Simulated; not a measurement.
Reactions of `CCB(F)Br`.

Program: an electronic-structure code. Geometries: PBE0-D4/def2-TZVP. ΔE: electronic, gas phase. CBS: MP2 limit from def2 TZ/QZ plus the TZ coupled-cluster correction, frozen cores. This one scheme is used for every species. def2 core potentials past Kr. For Br, Ge, Te outer-core shells are correlated without core-valence functions, which leaves a few kJ/mol of doubt a bond. Scalar relativity is left out up to krypton. Each species was taken in one conformer, which may not be the lowest.

```json
{"reaction": "`CCB(F)Br` + `[SiH3][SiH2][TeH]` → `FB([SiH3])Br` + `CC[SiH2][TeH]`", "HF/CBS(def2) (kJ/mol)": "41", "CCSD/CBS(def2) (kJ/mol)": "37", "CCSD(T)/CBS(def2) (kJ/mol)": "35"}
{"reaction": "`CCB(F)Br` + `CCS` → `CCSCC` + `FBBr`", "HF/CBS(def2) (kJ/mol)": "57", "CCSD/CBS(def2) (kJ/mol)": "52", "CCSD(T)/CBS(def2) (kJ/mol)": "49"}
{"reaction": "`CCB(F)Br` → `BCC(F)Br`", "HF/CBS(def2) (kJ/mol)": "358", "CCSD/CBS(def2) (kJ/mol)": "362", "CCSD(T)/CBS(def2) (kJ/mol)": "361"}
{"reaction": "`CCB(F)Br` + HCl → `CCB(F)Cl` + HBr", "HF/CBS(def2) (kJ/mol)": "-14", "CCSD/CBS(def2) (kJ/mol)": "-9", "CCSD(T)/CBS(def2) (kJ/mol)": "-8"}
{"reaction": "`CCB(F)Br` + HCl → `FB(Cl)Br` + `CC`", "HF/CBS(def2) (kJ/mol)": "-70", "CCSD/CBS(def2) (kJ/mol)": "-65", "CCSD(T)/CBS(def2) (kJ/mol)": "-66"}
{"reaction": "`CCB(F)Br` + `[OH][GeH3]` → `OB(F)Br` + `C[CH2][GeH3]`", "HF/CBS(def2) (kJ/mol)": "-81", "CCSD/CBS(def2) (kJ/mol)": "-89", "CCSD(T)/CBS(def2) (kJ/mol)": "-89"}
{"reaction": "`CCB(F)Br` + `C[Si](F)(F)Cl` → `CCB(Cl)Br` + `C[Si](F)(F)F`", "HF/CBS(def2) (kJ/mol)": "6", "CCSD/CBS(def2) (kJ/mol)": "-2", "CCSD(T)/CBS(def2) (kJ/mol)": "-3"}
{"reaction": "`CCB(F)Br` → `FBBr` + `C=C`", "HF/CBS(def2) (kJ/mol)": "127", "CCSD/CBS(def2) (kJ/mol)": "154", "CCSD(T)/CBS(def2) (kJ/mol)": "155"}
{"reaction": "`CCB(F)Br` + H₂S → `CCB(F)S` + HBr", "HF/CBS(def2) (kJ/mol)": "15", "CCSD/CBS(def2) (kJ/mol)": "13", "CCSD(T)/CBS(def2) (kJ/mol)": "12"}
{"reaction": "`CCB(F)Br` + H–F → `CCB(F)F` + HBr", "HF/CBS(def2) (kJ/mol)": "-96", "CCSD/CBS(def2) (kJ/mol)": "-72", "CCSD(T)/CBS(def2) (kJ/mol)": "-68"}
```

Largest T1 diagnostic: 0.012, for `FB([SiH3])Br`.

Wall times of runs on species here (2 to 15 atoms): PBE0-D4/def2-TZVP relaxation (24 runs), 0.6 to 91 s each; PBE0-D4/def2-TZVP vibrational analysis (22 runs), 1.2 s to 3.5 min each. They ran on 2 to 4 threads of various AMD EPYC, Arm Neoverse and Intel Xeon processors (where recorded). Some hosts were shared, and the program was a development build.
